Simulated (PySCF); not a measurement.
C₃H₇, charge +1, singlet, geometry from GFN2-xTB (a state made from the parent by changing its charge); BLYP/6-31G (PySCF).

Here is a job for PySCF.
```python
from pyscf import gto, scf, dft

mol = gto.Mole()
mol.atom = '''
    C     1.247020    0.221980    0.190729
    C     0.032155   -0.279220   -0.356409
    C    -1.275070    0.021593    0.120178
    H     1.914255   -0.617450    0.440331
    H     1.122607    0.886622    1.042594
    H     1.838360    0.704933   -0.602505
    H     0.109284   -0.948985   -1.211328
    H    -1.814319   -0.913696    0.336031
    H    -1.890215    0.408688   -0.706805
    H    -1.304604    0.693774    0.974696
'''
mol.basis = '6-31g'
mol.charge = 1
mol.spin = 0
mol.verbose = 4
mol.symmetry = True
mol.symmetry_subgroup = 'Cs'
mol.build()

mf = dft.RKS(mol)
mf.xc = 'blyp'
mf.kernel()
mf.analyze()
```

It wrote (shortened):

```
PySCF version 2.14.0

[INPUT] verbose = 4
[INPUT] num. atoms = 10
[INPUT] num. electrons = 24
[INPUT] charge = 1
[INPUT] spin (= nelec alpha-beta = 2S) = 0
[INPUT] symmetry True subgroup Cs
[INPUT] Mole.unit = angstrom
[INPUT] Symbol           X                Y                Z      unit          X                Y                Z       unit  Magmom
[INPUT]  1 C      1.247020000000   0.221980000000   0.190729000000 AA    2.356526271855   0.419481405131   0.360425574012 Bohr   0.0
[INPUT]  2 C      0.032155000000  -0.279220000000  -0.356409000000 AA    0.060764143535  -0.527649328501  -0.673515398330 Bohr   0.0
[INPUT]  3 C     -1.275070000000   0.021593000000   0.120178000000 AA   -2.409533089649   0.040804856208   0.227103506198 Bohr   0.0
[INPUT]  4 H      1.914255000000  -0.617450000000   0.440331000000 AA    3.617417682579  -1.166811395613   0.832104994156 Bohr   0.0
[INPUT]  5 H      1.122607000000   0.886622000000   1.042594000000 AA    2.121419775520   1.675472756014   1.970217119115 Bohr   0.0
[INPUT]  6 H      1.838360000000   0.704933000000  -0.602505000000 AA    3.473996918355   1.332130306168  -1.138569438681 Bohr   0.0
[INPUT]  7 H      0.109284000000  -0.948985000000  -1.211328000000 AA    0.206516829797  -1.793321746320  -2.289078167017 Bohr   0.0
[INPUT]  8 H     -1.814319000000  -0.913696000000   0.336031000000 AA   -3.428566012595  -1.726635201111   0.635006559364 Bohr   0.0
[INPUT]  9 H     -1.890215000000   0.408688000000  -0.706805000000 AA   -3.571988666545   0.772308390396  -1.335667873473 Bohr   0.0
[INPUT] 10 H     -1.304604000000   0.693774000000   0.974696000000 AA   -2.465344261012   1.311042852344   1.841908494709 Bohr   0.0

nuclear repulsion = 77.245890087336
point group symmetry = C2v, use subgroup Cs
symmetry origin: [-1.5117809e-07  3.0235618e-07  1.5117809e-07]
symmetry axis x: [-0.07084093  0.61515757  0.78521508]
symmetry axis y: [ 0.0450201  -0.78441883  0.61859542]
symmetry axis z: [-0.99647115 -0.07917234 -0.0278745 ]
num. orbitals of irrep A' = 24
num. orbitals of irrep A" = 17
number of shells = 29
number of NR pGTOs = 94
number of NR cGTOs = 41
basis = 6-31g
ecp = {}

******** <class 'pyscf.dft.rks_symm.SymAdaptedRKS'> ********
method = SymAdaptedRKS
initial guess = minao
damping factor = 0
level_shift factor = 0
DIIS = <class 'pyscf.scf.diis.CDIIS'>
diis_start_cycle = 1
diis_space = 8
diis_damp = 0
SCF conv_tol = 1e-09
SCF conv_tol_grad = None
SCF max_cycles = 50
direct_scf = True
direct_scf_tol = 1e-13
XC library pyscf.dft.libxc version 7.1.2
    S. Lehtola, C. Steigemann, M. J. T. Oliveira, and M. A. L. Marques,  SoftwareX 7, 1–5 (2018)
XC functionals = blyp
    A. D. Becke,  Phys. Rev. A 38, 3098 (1988)
    C. Lee, W. Yang, and R. G. Parr,  Phys. Rev. B 37, 785 (1988)
    B. Miehlich, A. Savin, H. Stoll, and H. Preuss,  Chem. Phys. Lett. 157, 200 (1989)
radial grids:
    Treutler-Ahlrichs [JCP 102, 346 (1995); DOI:10.1063/1.469408] (M4) radial grids

becke partition: Becke, JCP 88, 2547 (1988); DOI:10.1063/1.454033
pruning grids: <function nwchem_prune>
grids dens level: 3
symmetrized grids: True
atomic radii adjust function: <function treutler_atomic_radii_adjust>
small_rho_cutoff = 0
Freeze 0 electrons in irreps []
    24 free electrons in irreps A' A"
Set gradient conv threshold to 3.16228e-05
Initial guess from minao.
tot grids = 111016
init E= -118.428680529088
HOMO (A') = -0.384781010941547  LUMO (A') = -0.166242634369842  gap/eV = 5.94673
cycle= 1 E= -118.065599910108  delta_E= 0.363  |g|= 0.405  |ddm|= 2.57
HOMO (A") = -0.519858699249754  LUMO (A') = -0.390604772717095  gap/eV = 3.51718
cycle= 2 E= -117.992067772779  delta_E= 0.0735  |g|= 0.656  |ddm|= 0.873
HOMO (A') = -0.548044838821208  LUMO (A') = -0.36412838518541  gap/eV = 5.00462
cycle= 3 E= -118.107086572678  delta_E= -0.115  |g|= 0.087  |ddm|= 0.548
HOMO (A') = -0.558086552483104  LUMO (A') = -0.378780684580773  gap/eV = 4.87916
cycle= 4 E= -118.109284703679  delta_E= -0.0022  |g|= 0.0201  |ddm|= 0.102
HOMO (A') = -0.555917569463108  LUMO (A') = -0.375168787737259  gap/eV = 4.91842
cycle= 5 E= -118.109410902726  delta_E= -0.000126  |g|= 0.00115  |ddm|= 0.0262
HOMO (A') = -0.555723035195478  LUMO (A') = -0.375242428585854  gap/eV = 4.91113
cycle= 6 E= -118.109411405166  delta_E= -5.02e-07  |g|= 0.000221  |ddm|= 0.00253
HOMO (A') = -0.555735028210274  LUMO (A') = -0.375235889305629  gap/eV = 4.91163
cycle= 7 E= -118.109411425379  delta_E= -2.02e-08  |g|= 2.3e-05  |ddm|= 0.000557
HOMO (A') = -0.555739384683683  LUMO (A') = -0.375239982088628  gap/eV = 4.91164
cycle= 8 E= -118.109411425542  delta_E= -1.63e-10  |g|= 2.99e-06  |ddm|= 3.6e-05
HOMO (A') = -0.55573882709008  LUMO (A') = -0.375239046649474  gap/eV = 4.91165
Extra cycle  E= -118.109411425536  delta_E= 6.54e-12  |g|= 5.41e-06  |ddm|= 9.75e-06
converged SCF energy = -118.109411425536
**** SCF Summaries ****
Total Energy =                        -118.109411425535555
Nuclear Repulsion Energy =              77.245890087336008
One-electron Energy =                 -303.761385825295918
Two-electron Energy =                  108.406084312424355
Two-electron Coulomb Energy =          126.912686858939281
DFT Exchange-Correlation Energy =      -18.506602546514930
HOMO-LUMO gap [eV] =                     4.911649202094578
Wave-function symmetry = A'
occupancy for each irrep:     A'   A"
                               7    5
**** MO energy ****
MO #1 (A' #1), energy= -10.2564969584067 occ= 2
MO #2 (A" #1), energy= -10.1528276164742 occ= 2
MO #3 (A' #2), energy= -10.1528004908876 occ= 2
MO #4 (A' #3), energy= -0.991380118259944 occ= 2
MO #5 (A" #2), energy= -0.885003627128761 occ= 2
MO #6 (A' #4), energy= -0.757961652723904 occ= 2
MO #7 (A' #5), energy= -0.675718849711623 occ= 2
MO #8 (A' #6), energy= -0.626333250243467 occ= 2
MO #9 (A" #3), energy= -0.621385035683887 occ= 2
MO #10 (A" #4), energy= -0.576452966386281 occ= 2
MO #11 (A" #5), energy= -0.56561648373112 occ= 2
MO #12 (A' #7), energy= -0.55573882709008 occ= 2
MO #13 (A' #8), energy= -0.375239046649474 occ= 0
MO #14 (A' #9), energy= -0.134062279046459 occ= 0
MO #15 (A' #10), energy= -0.102570072403513 occ= 0
MO #16 (A" #6), energy= -0.0858556861140858 occ= 0
MO #17 (A' #11), energy= -0.0818481249521501 occ= 0
MO #18 (A' #12), energy= -0.0754677290054531 occ= 0
MO #19 (A" #7), energy= -0.0657028363971144 occ= 0
MO #20 (A" #8), energy= -0.055938670722977 occ= 0
 ** Mulliken pop on meta-lowdin orthogonal AOs  **
 ** Mulliken pop  **
 ** Mulliken atomic charges  **
charge of    0C =     -0.31640
charge of    1C =      0.26466
charge of    2C =     -0.31640
charge of    3H =      0.21486
charge of    4H =      0.16452
charge of    5H =      0.21487
charge of    6H =      0.17964
charge of    7H =      0.21486
charge of    8H =      0.21487
charge of    9H =      0.16452

WARN: System has nonzero charge 1; the dipole moment is origin-dependent.
Location of origin: [0. 0. 0.]

Dipole moment(X, Y, Z, Debye):  0.07131, -0.61926, -0.79049
```
